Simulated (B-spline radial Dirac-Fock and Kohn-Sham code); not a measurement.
The L3-M45M45 Auger spectrum of Np²⁺

System: the Np²⁺ ion, configuration [Rn] 5f5.

Input file task.json (cfg lists n, l and occupation; rrms is the nuclear radius in fm):

```json
{"items": [{
  "Z": 93,
  "q": 2,
  "cfg": [[1, 0, 2], [2, 0, 2], [2, 1, 6], [3, 0, 2], [3, 1, 6], [3, 2, 10], [4, 0, 2], [4, 1, 6], [4, 2, 10], [4, 3, 14], [5, 0, 2], [5, 1, 6], [5, 2, 10], [5, 3, 5], [6, 0, 2], [6, 1, 6]],
  "A": 237,
  "rrms": 5.7436,
  "do": ["binding", "quiet", "double"]
}]}
```

Command: `python xray_run.py task.json out`

Level of theory: ΔSCF Dirac-Fock with Breit, self-energy and vacuum polarisation, finite nucleus, configuration average; a radial finite-basis atomic code. The two-hole levels come from diagonalising the Coulomb interaction among the jj configurations; intensities are independent-particle Coulomb rates. Kinetic energies are from the vacuum level. Electron correlation is not included. Open outer shells are spectators and are not coupled to the holes.

```csv
kinetic energy (eV),J,leading jj holes (weight),leading LS term (weight),intensity (%)
9761.8,0,M4M4 (1.00),³P0 (0.55),0.5
9792.6,2,M4M4 (1.00),³F2 (0.64),2.7
9966.6,4,M4M5 (1.00),¹G4 (0.84),47.3
9967.7,1,M4M5 (1.00),³P1 (1.00),0.5
9973.5,2,M4M5 (1.00),³P2 (0.51),6.1
9986.1,3,M4M5 (1.00),³F3 (1.00),8.0
10131.7,0,M5M5 (1.00),¹S0 (0.55),1.5
10157.9,2,M5M5 (1.00),¹D2 (0.49),7.9
10168.9,4,M5M5 (1.00),³F4 (0.84),25.6
```

The strongest line, by its leading LS label ¹G4, lies at 9966.6 eV. The mean weight of the leading component is 1.00 in jj and 0.71 in LS coupling, so jj labels describe these levels better.

Values without a named source are computed, but for edge energies of neutral atoms, which are taken from tables.
